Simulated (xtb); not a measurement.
xtb input (GFN2-xTB):

```bash
xtb mol.xyz --gfn 2 --sp --chrg -1 --uhf 0
```
mol.xyz:
```
2

S     -0.00000000    -0.00000000    -0.57933392
F      0.00000000     0.00000000     1.02992697
```

End of the output:

```
         :::::::::::::::::::::::::::::::::::::::::::::::::::::
         ::                     SUMMARY                     ::
         :::::::::::::::::::::::::::::::::::::::::::::::::::::
         :: total energy              -8.170995175155 Eh    ::
         :: gradient norm              0.080247075918 Eh/a0 ::
         :: HOMO-LUMO gap              3.127125595958 eV    ::
         ::.................................................::
         :: SCC energy                -8.174882586396 Eh    ::
         :: -> isotropic ES            0.155063078118 Eh    ::
         :: -> anisotropic ES         -0.006802534556 Eh    ::
         :: -> anisotropic XC          0.004921633098 Eh    ::
         :: -> dispersion             -0.000431674636 Eh    ::
         :: repulsion energy           0.003887411241 Eh    ::
         :: add. restraining           0.000000000000 Eh    ::
         :: total charge              -1.000000000000 e     ::
         :::::::::::::::::::::::::::::::::::::::::::::::::::::

           -------------------------------------------------
          |                Property Printout                |
           -------------------------------------------------

    * Orbital Energies and Occupations

         #    Occupation            Energy/Eh            Energy/eV
      -------------------------------------------------------------
         1        2.0000           -0.5657518             -15.3949
         2        2.0000           -0.4215546             -11.4711
         3        2.0000           -0.2735793              -7.4445
         4        2.0000           -0.2589497              -7.0464
         5        2.0000           -0.2589497              -7.0464
         6        2.0000           -0.0953379              -2.5943
         7        2.0000           -0.0953379              -2.5943 (HOMO)
         8                          0.0195818               0.5328 (LUMO)
         9                          0.2636514               7.1743
        10                          0.2636514               7.1743
        11                          0.2802830               7.6269
        12                          0.2802830               7.6269
        13                          0.7035614              19.1449
      -------------------------------------------------------------
                  HL-Gap            0.1149198 Eh            3.1271 eV
             Fermi-level           -0.0378781 Eh           -1.0307 eV

     #   Z          covCN         q      C6AA      α(0)
     1  16 S        0.788    -0.753   174.258    22.328
Note: The following floating-point exceptions are signalling: IEEE_DENORMAL
normal termination of xtb
     2   9 F        0.788    -0.247    11.734     4.046

 Mol. C6AA /au·bohr⁶  :        271.086460
 Mol. C8AA /au·bohr⁸  :      11201.667968
 Mol. α(0) /au        :         26.374372

Wiberg/Mayer (AO) data.
largest (>0.10) Wiberg bond orders for each atom

 ---------------------------------------------------------------------------
     #   Z sym  total        # sym  WBO       # sym  WBO       # sym  WBO
 ---------------------------------------------------------------------------
     1  16 S    1.106 --     2 F    1.106
     2   9 F    1.106 --     1 S    1.106
 ---------------------------------------------------------------------------

Topologies differ in total number of bonds
Writing topology from bond orders to xtbtopo.mol

molecular dipole:
                 x           y           z       tot (Debye)
 q only:        0.000       0.000       0.343
   full:       -0.000       0.000       0.673       1.710
molecular quadrupole (traceless):
                xx          xy          yy          xz          yz          zz
 q only:        0.919       0.000       0.919       0.000       0.000      -1.839
  q+dip:        1.888       0.000       1.888       0.000      -0.000      -3.776
   full:        1.243       0.000       1.243       0.000      -0.000      -2.486

           -------------------------------------------------
          | TOTAL ENERGY               -8.170995175155 Eh   |
          | GRADIENT NORM               0.080247075918 Eh/α |
          | HOMO-LUMO GAP               3.127125595958 eV   |
           -------------------------------------------------

------------------------------------------------------------------------
------------------------------------------------------------------------
 total:
 SCF:
```

This state (charge -1, singlet) is run at the relaxed geometry of the species with charge 0 and multiplicity 2.
